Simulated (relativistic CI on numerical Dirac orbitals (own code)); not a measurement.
Forbidden lines of Db29+

Method of calculation: Dirac-Coulomb-Breit CI, orbitals from a KLI potential per configuration, a model potential for QED, unscaled Slater integrals (own radial code, finite nucleus).

Configurations in the expansion (outside the closed core [Kr] 4d10): 4f14 5s2 5p6 5d8, 4f14 5s2 5p6 5d7 5f, 4f14 5s2 5p5 5d9, 4f14 5s2 5p6 5d7 6s, 4f14 5s2 5p6 5d7 5g, 4f14 5s2 5p5 5d8 5f, 4f14 5s 5p6 5d9, 4f14 5s2 5p6 5d7 6p, 4f14 5s2 5p6 5d6 5f 6s, 4f14 5s2 5p5 5d8 5g, 4f14 5s 5p6 5d8 5f, 4f14 5s2 5p6 5d6 6s 6p, 4f14 5s2 5p6 5d7 6d, 4f14 5s2 5p5 5d8 6s, 4f14 5s2 5p6 5d7 6f, 4f14 5s2 5p6 5d7 7p, 4f14 5s2 5p5 5d8 6d, 4f13 5s2 5p6 5d9, 4f14 5p6 5d9 5f, 4f14 5s2 5p6 5d6 6s2, 4f14 5s2 5p6 5d5 5f 6s2, 4f14 5s2 5p6 5d5 5g 6s2, 4f14 5s2 5p5 5d6 5f 6s2, 4f14 5p6 5d10, 4f14 5p5 5d10 5f, 4f14 5p6 5d9 6s, 4f14 5p5 5d10 6s, 4f14 5p5 5d9 5f 6s. Double excitations out of closed p, d and f shells are left out; levels of such configurations are missing from the list, as are those of other unlisted configurations, and high levels can miss mixing partners. These lack a partner that the ground configuration has and come out too high: 4f14 5s2 5p5 5d8 5g, 4f14 5s2 5p5 5d8 6d.

```csv
λ vac (nm),Lower,Upper,Type,A (s⁻¹),gf,Branching (%)
6.2112,4f14 5s2 5p6 5d8 3F_4 [1],4f14 5s2 5p6 5d7 6s 1D_2 [79],E2,1.79e+07,5.18e-05,26.5
6.2559,4f14 5s2 5p6 5d8 3F_4 [1],4f14 5s2 5p6 5d7 6s 3D_3 [72],E2,2.69e+07,1.10e-04,86.1
6.2927,4f14 5s2 5p6 5d8 1D_2 [2],4f14 5s2 5p6 5d7 6s 1D_2 [79],E2,2.72e+07,8.08e-05,40.3
6.3182,4f14 5s2 5p6 5d8 3F_4 [1],4f14 5s2 5p6 5d7 6s 3P_2 [59],E2,2.21e+07,6.61e-05,61.1
6.3385,4f14 5s2 5p6 5d8 1D_2 [2],4f14 5s2 5p6 5d7 6s 3D_3 [72],E2,2.31e+06,9.75e-06,7.4
6.3722,4f14 5s2 5p6 5d8 1D_2 [2],4f14 5s2 5p6 5d7 6s 3P_1 [65],E2,5.81e+07,1.06e-04,97.0
6.3833,4f14 5s2 5p6 5d8 3F_4 [1],4f14 5s2 5p6 5d7 6s 3F_4 [53],E2,5.61e+07,3.08e-04,75.2
6.4024,4f14 5s2 5p6 5d8 1D_2 [2],4f14 5s2 5p6 5d7 6s 3P_2 [59],E2,1.27e+07,3.90e-05,35.1
6.4626,4f14 5s2 5p6 5d8 3F_4 [1],4f14 5s2 5p6 5d7 6s 5F_5 [48],E2,1.31e+07,9.02e-05,98.7
6.4694,4f14 5s2 5p6 5d8 1D_2 [2],4f14 5s2 5p6 5d7 6s 3F_4 [53],E2,1.80e+07,1.01e-04,24.1
6.5049,4f14 5s2 5p6 5d8 3P_0 [3],4f14 5s2 5p6 5d7 6s 1D_2 [79],E2,2.01e+07,6.38e-05,29.8
7.0163,4f14 5s2 5p6 5d8 3F_4 [1],4f14 5s2 5p6 5d7 5f 3H°_6 [23],M2,5.08e+04,4.87e-07,98.1
7.0274,4f14 5s2 5p6 5d8 1G_4 [7],4f14 5s2 5p6 5d7 5f 3I°_6 [101],M2,2.55e+04,2.46e-07,20.1
7.0672,4f14 5s2 5p6 5d8 1G_4 [7],4f14 5s2 5p6 5d7 5f 3H°_6 [99],M2,2.67e+04,2.60e-07,28.2
41.530,4f14 5s2 5p6 5d8 3P_1 [6],4f14 5s2 5p6 5d8 1S_0 [9],M1,3.64e+05,9.41e-06,98.5
43.999,4f14 5s2 5p6 5d8 3F_4 [1],4f14 5s2 5p6 5d8 1G_4 [7],M1,4.84e+04,1.27e-05,98.8
47.259,4f14 5s2 5p6 5d7 5f 5I°_8 [25],4f14 5s2 5p6 5d7 5f 3K°_7 [97],M1,3.49e+04,1.75e-05,45.6
47.461,4f14 5s2 5p6 5d8 3F_3 [4],4f14 5s2 5p6 5d8 3F_2 [8],M1,2.03e+05,3.43e-05,75.6
47.510,4f14 5s2 5p6 5d7 5f 5H°_7 [28],4f14 5s2 5p6 5d7 5f 3I°_6 [101],M1,5.60e+04,2.46e-05,44.2
49.022,4f14 5s2 5p6 5d7 5f 5I°_8 [25],4f14 5s2 5p6 5d7 5f 5I°_8 [89],M1,9.00e+04,5.51e-05,93.8
49.084,4f14 5s2 5p6 5d7 5f 5H°_6 [16],4f14 5s2 5p6 5d7 5f 3K°_6 [68],M1,5.36e+04,2.51e-05,61.0
49.340,4f14 5s2 5p6 5d8 1D_2 [2],4f14 5s2 5p6 5d8 3P_1 [6],M1,7.96e+04,8.72e-06,71.6
50.843,4f14 5s2 5p6 5d7 5f 3I°_7 [19],4f14 5s2 5p6 5d7 5f 3L°_7 [67],M1,7.56e+04,4.39e-05,90.5
51.510,4f14 5s2 5p6 5d7 5f 5I°_8 [25],4f14 5s2 5p6 5d7 5f 5I°_7 [84],M1,1.14e+05,6.78e-05,69.9
51.631,4f14 5s2 5p6 5d8 1D_2 [2],4f14 5s2 5p6 5d8 3P_2 [5],M1,9.61e+04,1.92e-05,99.0
51.872,4f14 5s2 5p6 5d8 3F_4 [1],4f14 5s2 5p6 5d8 3F_3 [4],M1,1.58e+05,4.46e-05,93.3
52.919,4f14 5s2 5p6 5d8 3P_2 [5],4f14 5s2 5p6 5d8 3F_2 [8],M1,5.92e+04,1.24e-05,22.0
53.545,4f14 5s2 5p6 5d7 5f 3I°_7 [19],4f14 5s2 5p6 5d7 5f 5I°_6 [58],M1,1.18e+05,6.58e-05,71.0
55.810,4f14 5s2 5p6 5d7 5f 3H°_6 [23],4f14 5s2 5p6 5d7 5f 5G°_6 [74],M1,3.65e+04,2.22e-05,31.5
60.736,4f14 5s2 5p6 5d7 5f 5H°_7 [28],4f14 5s2 5p6 5d7 5f 5G°_6 [74],M1,4.32e+04,3.11e-05,37.3
```

Terms are leading LS components. Brackets give the number of a level in order of energy, since labels repeat. The list gives strong lines, with weight on those to low levels, among the lowest 400 of 6996 levels, so that lines to higher ones, which can be the strongest, are missing. Levels whose partners in the same complex of configurations lie outside the list can be far off, and so can their lines. Rates are taken at the computed energies, electric ones in the length gauge.

At this charge energies of transitions that change n are usually good to better than 1 %, and those within a shell (Δn = 0) to a few per cent. Terms inside the open d or f shell come out 10 to 20 % too wide with unscaled integrals.

LS names give the leading component of a level, which can be under half, so a name can repeat, a term be missing and a line seem to break the LS rules.

The run behind this took 8 s of wall time on one thread of Arm Neoverse V2. The host was shared with other jobs, which can slow a run.
